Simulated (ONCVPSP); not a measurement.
## bismuth (Bi): ONCV pseudisation with PBE, scalar-relativistic reference atom.

Bi, optimised norm-conserving Vanderbilt (ONCV), made with ONCVPSP 4.0.1 (PBE, scalar-relativistic). Core [Kr] 4d10 4f14 5s2, reference 5p6 5d10 6s2 6p3. Waves: 6s: rc 2.00 bohr, ncon 4, nbas 9, qcut 4.2 1/bohr, 2 projectors, debl 0.4 Ha; 5p+6p: rc 1.35 bohr, ncon 3, nbas 6, qcut 12 1/bohr, 2 projectors; 5d: rc 1.15 bohr, ncon 4, nbas 6, qcut 7.5 1/bohr, 2 projectors, debl 1.3 Ha. Local part: polynomial inside 0.75 bohr (lpopt 3, dvloc0 0 Ha). Core correction: none.

Q: Is a potential produced?

A: No. ONCVPSP 4.0.1 stopped with "test_data: must have ncon+3 <= nbas <= ncon+5, l= 2": the input breaks a rule of the program on the basis size: nbas must lie between ncon + 3 and ncon + 5.

Cost: the ONCVPSP run behind this lasted 0.01 s of wall time on one thread (processor not recorded).
